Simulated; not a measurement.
C₂H₄N (SMILES C1C[N]1), doublet, at a GFN2-xTB geometry; CAM-B3LYP/def2-SVP.

Input for the program:
Input:
```yaml
crystal:
  periodic: [false, false, false]
  atoms:
    - {symbol: C, position_ang: [-0.00027799, -0.32272570, 0.73955047]}
    - {symbol: N, position_ang: [0.02222337, 0.88028730, -0.00224686]}
    - {symbol: C, position_ang: [-0.01610192, -0.32609726, -0.73789441]}
    - {symbol: H, position_ang: [-0.90694510, -0.54143366, 1.29428837]}
    - {symbol: H, position_ang: [-0.93443179, -0.54729018, -1.27208211]}
    - {symbol: H, position_ang: [0.90578975, -0.58724649, 1.27497792]}
    - {symbol: H, position_ang: [0.87830306, -0.59310302, -1.29139256]}
basis:
  gaussian:
    orbitals: def2-SVP
hamiltonian:
  xc: cam_b3lyp
magnetization: {spin_polarized: true, initial_magnetization: 1}
```

**Question.** Predict the main parts of the log of this run.

**Answer.** 
```
Functional definition: CAM-B3LYP
720 factors; their error is unknown
170 factors; integrals over basis functions are off by at most 8.6e-6 eV
mean field evaluation 1: about -3619.3917 eV, gradient 2.0e1 eV
mean field evaluation 2: about -3620.3595 eV, gradient 1.6e1 eV
mean field evaluation 4: about -3621.6133 eV, gradient 7.2e-1 eV
mean field evaluation 8: about -3621.5912 eV, gradient 3.5e-2 eV
mean field evaluation 16: about -3621.5912 eV, gradient 2.4e-5 eV
mean field -3621.59121249 eV, -133.0910222562 hartree, gradient 2.4e-5 eV, S^2 0.753819; 0 other end points of the search recorded, 0 dependent functions left out
reference -3621.59130243 eV, -133.0910255616 hartree; 12, 11 occupied and 50, 51 virtual orbitals, 720 factors
Total energy: -3621.59130243 eV, -133.0910255616 hartree
```
